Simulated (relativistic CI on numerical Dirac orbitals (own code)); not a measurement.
Line list: Electric-dipole lines, Fl LIV

Computed by Dirac-Coulomb-Breit CI, separate exchange-only KLI orbitals for each configuration, model QED, unscaled Slater integrals (own radial code, finite nucleus).

Configurations in the expansion (outside the closed core [Kr]): 4d¹⁰4f¹⁴5s, 4d¹⁰4f¹⁴5p, 4d¹⁰4f¹⁴5d, 4d¹⁰4f¹³5s², 4d¹⁰4f¹⁴5f, 4d¹⁰4f¹⁴5g, 4d¹⁰4f¹³5s5p, 4d⁹4f¹⁴5s², 4d¹⁰4f¹⁴6s, 4d¹⁰4f¹³5s5d, 4d¹⁰4f¹⁴6p, 4d¹⁰4f¹³5s5f, 4d⁹4f¹⁴5s5p, 4d¹⁰4f¹⁴6d, 4d¹⁰4f¹³5s6s, 4d¹⁰4f¹⁴6f, 4d¹⁰4f¹³5s5g. Double excitations out of closed p, d and f shells are left out; levels of such configurations are missing from the list, as are those of other unlisted configurations, and high levels can miss mixing partners.

```
λ vac (Å)                      Lower                      Upper   A (s⁻¹)  log gf  S velocity/length
   7.7946       4d¹⁰4f¹⁴5s ²S1/2 [1]  4d¹⁰4f¹³5s5g ²P°3/2 [219]  4.27e+14    1.19               0.91
   7.7976       4d¹⁰4f¹⁴5s ²S1/2 [1]  4d¹⁰4f¹³5s5g ²P°1/2 [218]  4.28e+14    0.89               0.91
   8.0978       4d¹⁰4f¹⁴5s ²S1/2 [1]  4d¹⁰4f¹³5s5g ²D°3/2 [191]  2.51e+13   -0.01               0.89
   8.1076       4d¹⁰4f¹⁴5s ²S1/2 [1]   4d⁹4f¹⁴5s5p ⁴D°3/2 [188]  2.85e+13    0.05               0.92
   19.118     4d¹⁰4f¹³5s² ²F°5/2 [5]      4d⁹4f¹⁴5s² ²D3/2 [70]  1.02e+13    0.35               0.93
   19.156    4d¹⁰4f¹³5s5p ²G7/2 [11]    4d⁹4f¹⁴5s5p ²F°5/2 [84]  8.42e+12    0.44               0.89
   19.914   4d¹⁰4f¹³5s5p ⁴G11/2 [16]  4d¹⁰4f¹³5s6s ⁴F°9/2 [148]  7.02e+12    0.62               0.96
   20.306      4d¹⁰4f¹⁴5p ²P°3/2 [4]      4d¹⁰4f¹⁴6s ²S1/2 [43]  1.12e+13    0.14               0.98
   22.500     4d¹⁰4f¹³5s5p ⁴D7/2 [6]   4d¹⁰4f¹³5s5d ⁴G°5/2 [51]  5.01e+12    0.36               0.89
   22.516     4d¹⁰4f¹³5s² ²F°7/2 [3]      4d⁹4f¹⁴5s² ²D5/2 [34]  7.13e+12    0.51               0.92
   22.517     4d¹⁰4f¹³5s5p ²G7/2 [8]    4d⁹4f¹⁴5s5p ²F°5/2 [57]  6.05e+12    0.44               0.90
   22.583     4d¹⁰4f¹³5s5p ²G9/2 [7]    4d⁹4f¹⁴5s5p ²F°7/2 [54]  4.58e+12    0.45               0.88
   22.650   4d¹⁰4f¹³5s5p ⁴G11/2 [16]   4d⁹4f¹⁴5s5p ⁴F°9/2 [139]  4.68e+12    0.56               0.91
   24.565     4d¹⁰4f¹³5s5p ⁴D7/2 [6]   4d¹⁰4f¹³5s5d ⁴F°7/2 [38]  4.48e+12    0.51               1.00
   24.605     4d¹⁰4f¹³5s5p ⁴D7/2 [6]   4d¹⁰4f¹³5s5d ²H°9/2 [37]  4.16e+12    0.58               0.99
   24.680    4d¹⁰4f¹³5s5p ⁴G5/2 [10]   4d¹⁰4f¹³5s5d ⁴H°7/2 [44]  5.56e+12    0.61               0.99
   24.746     4d¹⁰4f¹³5s5p ²G7/2 [8]   4d¹⁰4f¹³5s5d ²G°7/2 [42]  3.53e+12    0.41               1.01
   24.748     4d¹⁰4f¹³5s5p ²G9/2 [7]   4d¹⁰4f¹³5s5d ²G°9/2 [41]  3.26e+12    0.48               1.02
   24.754     4d¹⁰4f¹³5s5p ²D5/2 [9]   4d¹⁰4f¹³5s5d ²G°7/2 [42]  2.89e+12    0.33               1.01
   24.764     4d¹⁰4f¹³5s5p ²G7/2 [8]   4d¹⁰4f¹³5s5d ²G°9/2 [41]  3.58e+12    0.52               1.01
   24.868     4d¹⁰4f¹³5s5p ²D5/2 [9]   4d¹⁰4f¹³5s5d ²F°5/2 [40]  4.93e+12    0.44               1.01
   24.894    4d¹⁰4f¹³5s5p ²G7/2 [11]   4d¹⁰4f¹³5s5d ²H°9/2 [49]  7.07e+12    0.82               1.01
   24.908     4d¹⁰4f¹³5s5p ⁴D7/2 [6]   4d¹⁰4f¹³5s5d ⁴P°5/2 [35]  2.95e+12    0.22               0.97
   24.914     4d¹⁰4f¹³5s5p ²G9/2 [7]  4d¹⁰4f¹³5s5d ²H°11/2 [39]  7.09e+12    0.90               1.01
   25.046     4d¹⁰4f¹³5s5p ²G7/2 [8]   4d¹⁰4f¹³5s5d ²H°9/2 [37]  2.23e+12    0.32               1.00
   25.087      4d¹⁰4f¹⁴5p ²P°1/2 [2]      4d¹⁰4f¹⁴5d ²D3/2 [14]  7.12e+12    0.43               0.99
   27.969     4d¹⁰4f¹³5s² ²F°7/2 [3]    4d¹⁰4f¹³5s5p ²F7/2 [23]  6.89e+12    0.81               0.93
   27.987     4d¹⁰4f¹³5s² ²F°5/2 [5]    4d¹⁰4f¹³5s5p ²F5/2 [33]  6.84e+12    0.68               0.93
   28.136     4d¹⁰4f¹³5s² ²F°5/2 [5]    4d¹⁰4f¹³5s5p ²G7/2 [32]  6.64e+12    0.80               0.96
   28.141      4d⁹4f¹⁴5s² ²D5/2 [34]   4d⁹4f¹⁴5s5p ²D°5/2 [147]  6.98e+12    0.70               0.96
   28.161     4d¹⁰4f¹³5s² ²F°7/2 [3]    4d¹⁰4f¹³5s5p ²G9/2 [22]  6.68e+12    0.90               0.96
   28.268     4d¹⁰4f¹³5s² ²F°5/2 [5]    4d¹⁰4f¹³5s5p ²D3/2 [31]  6.04e+12    0.46               0.89
   28.272     4d¹⁰4f¹³5s² ²F°7/2 [3]    4d¹⁰4f¹³5s5p ²D5/2 [21]  5.56e+12    0.60               0.90
   28.328      4d⁹4f¹⁴5s² ²D5/2 [34]   4d⁹4f¹⁴5s5p ²F°7/2 [145]  6.69e+12    0.81               0.94
   28.551       4d¹⁰4f¹⁴5s ²S1/2 [1]      4d¹⁰4f¹⁴5p ²P°3/2 [4]  4.46e+12    0.34               0.86
   46.139   4d¹⁰4f¹³5s5d ²H°9/2 [37]   4d¹⁰4f¹³5s5f ²I11/2 [91]  1.64e+12    0.80               1.00
   46.343      4d¹⁰4f¹⁴5d ²D3/2 [14]     4d¹⁰4f¹⁴5f ²F°5/2 [25]  1.75e+12    0.53               1.00
   46.411  4d¹⁰4f¹³5s5d ²H°11/2 [39]   4d¹⁰4f¹³5s5f ⁴I13/2 [92]  1.70e+12    0.88               1.01
   52.433    4d¹⁰4f¹³5s5p ⁴F9/2 [20]  4d¹⁰4f¹³5s5d ⁴G°11/2 [58]  9.95e+11    0.69               0.96
   52.499   4d¹⁰4f¹³5s5p ⁴G11/2 [16]  4d¹⁰4f¹³5s5d ⁴H°13/2 [53]  1.21e+12    0.85               0.96
   52.501    4d¹⁰4f¹³5s5p ²G9/2 [27]  4d¹⁰4f¹³5s5d ²H°11/2 [74]  1.21e+12    0.78               0.96
   53.707      4d¹⁰4f¹⁴5p ²P°3/2 [4]      4d¹⁰4f¹⁴5d ²D5/2 [15]  1.14e+12    0.47               0.99
   53.751  4d¹⁰4f¹³5s5d ⁴H°13/2 [53]  4d¹⁰4f¹³5s5f ⁴I15/2 [100]  1.22e+12    0.93               1.00
   53.968      4d¹⁰4f¹⁴5d ²D5/2 [15]     4d¹⁰4f¹⁴5f ²F°7/2 [30]  1.23e+12    0.63               1.00
   54.540    4d¹⁰4f¹³5s5p ²G9/2 [22]  4d¹⁰4f¹³5s5d ²H°11/2 [63]  9.50e+11    0.71               1.03
```

Terms are leading LS components. Brackets give the number of a level in order of energy, since labels repeat. The list gives strong lines, with weight on those to low levels. Levels whose partners in the same complex of configurations lie outside the list can be far off, and so can their lines. Rates are taken at the computed energies, electric ones in the length gauge. A velocity-to-length ratio far from 1 marks an uncertain rate.

At this charge energies of transitions that change n are usually good to better than 1 %, and those within a shell (Δn = 0) to a few per cent.

LS names give the leading component of a level, which can be under half, so a name can repeat, a term be missing and a line seem to break the LS rules.

The calculation behind this took 1.3 s of wall time on one thread of Arm Neoverse V1. The host was shared with other jobs.
